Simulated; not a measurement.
The gradient vanishes at this geometry of H3Si2.

```xyz
5

Si    -1.1291    -0.9296     0.0000
Si     0.7365     0.1415     0.0000
H     -2.4689    -0.2514     0.0000
H      2.0296    -0.5917     0.0000
H      0.8318     1.6313     0.0000
```
Charge 0, spin multiplicity 2.

Problem. A frequency calculation with PBE/def2-TZVP, unrestricted follows. What does it show?

Solution. First-order saddle, 676i cm⁻¹. Harmonic wavenumbers (cm⁻¹): 676i, 362, 458, 558, 603, 858, 2120, 2163, 2219. The lowest imaginary mode moves mainly H5, H3. Stepping along it and relaxing lowers the energy by 7.34 kcal/mol: the bonds are kept (that point against this one: Si–Si 2.28 against 2.15 Å; sorted bond angles differing by up to 31°; H–Si–Si–H torsions 33/170° against 0/180°, perhaps another electronic state), and the point group is then C1 (minimum). At the final point <S²> = 0.77.
